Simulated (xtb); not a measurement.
xtb input (GFN1-xTB):

```bash
xtb mol.xyz --gfn 1 --sp --chrg 0 --uhf 0
```
mol.xyz:
```
2

Ga    -0.00000000    -0.00000000    -0.79294171
Cl     0.00000000     0.00000000     1.44595253
```

Output:

```
           -------------------------------------------------
          |                Calculation Setup                |
           -------------------------------------------------

           -------------------------------------------------
          |                 G F N 1 - x T B                 |
           -------------------------------------------------

        Reference                      10.1021/acs.jctc.7b00118
      * Hamiltonian:
        H0-scaling (s, p, d)           1.850000    2.250000    2.000000
        zeta-weighting                 0.000000
      * Dispersion:
        s8                             2.400000
        a1                             0.630000
        a2                             5.000000
        s9                             0.000000
      * Repulsion:
        kExp                           1.500000
        rExp                           1.000000
      * Coulomb:
        alpha                          2.000000
        third order                    atomic
        anisotropic                    false
      * Halogen bond correction:
        rad-scale                      1.300000
        damping                        0.440000

          ...................................................
          :                      SETUP                      :
          :.................................................:
          :  # basis functions                  20          :
          :  # atomic orbitals                  18          :
          :  # shells                            6          :
          :  # electrons                        10          :
          :  # halogen bonds                     0          :
          :  max. iterations                   250          :
          :  Hamiltonian                  GFN1-xTB          :
          :  restarted?                      false          :
          :  GBSA solvation                  false          :
          :  PC potential                    false          :
          :  electronic temp.          300.0000000     K    :
          :  accuracy                    1.0000000          :
          :  -> integral cutoff          0.2500000E+02      :
          :  -> integral neglect         0.1000000E-07      :
          :  -> SCF convergence          0.1000000E-05 Eh   :
          :  -> wf. convergence          0.2000000E-04 e    :
          :  Broyden damping             0.4000000          :
          :  net charge                          0          :
          :  unpaired electrons                  0          :
          ...................................................

 iter      E             dE          RMSdq      gap      omega  full diag
   1     -5.6363786 -0.563638E+01  0.404E+00    6.46       0.0  T
   2     -5.6363831 -0.453058E-05  0.242E+00    6.46       1.0  T
   3     -5.6363854 -0.228602E-05  0.905E-03    6.44       7.8  T
   4     -5.6363854 -0.254844E-08  0.290E-03    6.44      24.4  T
   5     -5.6363854 -0.192538E-09  0.352E-04    6.44     200.6  T
   6     -5.6363854 -0.119547E-09  0.101E-05    6.44    7025.3  T
   7     -5.6363854 -0.328626E-13  0.380E-06    6.44   18594.2  T

   *** convergence criteria satisfied after 7 iterations ***

         #    Occupation            Energy/Eh            Energy/eV
      -------------------------------------------------------------
         1        2.0000           -0.8717257             -23.7209
         2        2.0000           -0.5274745             -14.3533
         3        2.0000           -0.4563464             -12.4178
         4        2.0000           -0.4563464             -12.4178
         5        2.0000           -0.4140922             -11.2680 (HOMO)
         6                         -0.1774389              -4.8284 (LUMO)
         7                         -0.1774389              -4.8284
         8                         -0.0957718              -2.6061
         9                         -0.0957718              -2.6061
        10                         -0.0723116              -1.9677
       ...                                ...                  ...
        18                          0.2435628               6.6277
      -------------------------------------------------------------
                  HL-Gap            0.2366532 Eh            6.4397 eV
             Fermi-level           -0.2957656 Eh           -8.0482 eV

 SCC (total)                   0 d,  0 h,  0 min,  0.004 sec
 SCC setup                      ...        0 min,  0.000 sec (  4.614%)
 Dispersion                     ...        0 min,  0.000 sec (  1.921%)
 classical contributions        ...        0 min,  0.000 sec (  0.824%)
 integral evaluation            ...        0 min,  0.001 sec ( 27.264%)
 iterations                     ...        0 min,  0.001 sec ( 37.846%)
 molecular gradient             ...        0 min,  0.001 sec ( 20.992%)
 printout                       ...        0 min,  0.000 sec (  6.100%)

         :::::::::::::::::::::::::::::::::::::::::::::::::::::
         ::                     SUMMARY                     ::
         :::::::::::::::::::::::::::::::::::::::::::::::::::::
         :: total energy              -5.633320198400 Eh    ::
         :: gradient norm              0.026736030460 Eh/a0 ::
         :: HOMO-LUMO gap              6.439661926010 eV    ::
         ::.................................................::
         :: SCC energy                -5.636385370689 Eh    ::
         :: -> electrostatic           0.005077262859 Eh    ::
         :: repulsion energy           0.003470778849 Eh    ::
         :: dispersion energy         -0.000405606560 Eh    ::
         :: halogen bond corr.         0.000000000000 Eh    ::
         :: add. restraining           0.000000000000 Eh    ::
         :: total charge               0.000000000000 e     ::
         :::::::::::::::::::::::::::::::::::::::::::::::::::::

           -------------------------------------------------
          |                Property Printout                |
           -------------------------------------------------

    * Orbital Energies and Occupations

         #    Occupation            Energy/Eh            Energy/eV
      -------------------------------------------------------------
         1        2.0000           -0.8717257             -23.7209
         2        2.0000           -0.5274745             -14.3533
         3        2.0000           -0.4563464             -12.4178
         4        2.0000           -0.4563464             -12.4178
         5        2.0000           -0.4140922             -11.2680 (HOMO)
         6                         -0.1774389              -4.8284 (LUMO)
         7                         -0.1774389              -4.8284
         8                         -0.0957718              -2.6061
         9                         -0.0957718              -2.6061
        10                         -0.0723116              -1.9677
        11                         -0.0365411              -0.9943
        12                         -0.0365411              -0.9943
        13                          0.0001735               0.0047
        14                          0.0001735               0.0047
        15                          0.0143166               0.3896
        16                          0.0185282               0.5042
       ...                                ...                  ...
        18                          0.2435628               6.6277
      -------------------------------------------------------------
                  HL-Gap            0.2366532 Eh            6.4397 eV
             Fermi-level           -0.2957656 Eh           -8.0482 eV

  Mulliken/CM5 charges         n(s)   n(p)   n(d)
     1Ga    0.32001  0.31336   1.946  0.518  0.216
     2Cl   -0.32001 -0.31336   1.891  5.428  0.001
Note: The following floating-point exceptions are signalling: IEEE_DENORMAL
normal termination of xtb

Wiberg/Mayer (AO) data.
largest (>0.10) Wiberg bond orders for each atom

 ---------------------------------------------------------------------------
     #   Z sym  total        # sym  WBO       # sym  WBO       # sym  WBO
 ---------------------------------------------------------------------------
     1  31 Ga   1.211 --     2 Cl   1.211
     2  17 Cl   1.211 --     1 Ga   1.211
 ---------------------------------------------------------------------------

Topologies differ in total number of bonds
Writing topology from bond orders to xtbtopo.mol

 dipole moment from electron density (au)
     X       Y       Z
  -0.0000  -0.0000  -1.9460  total (Debye):    4.946

           -------------------------------------------------
          | TOTAL ENERGY               -5.633320198400 Eh   |
          | GRADIENT NORM               0.026736030460 Eh/α |
          | HOMO-LUMO GAP               6.439661926010 eV   |
           -------------------------------------------------

------------------------------------------------------------------------
------------------------------------------------------------------------
 total:
 SCF:
```
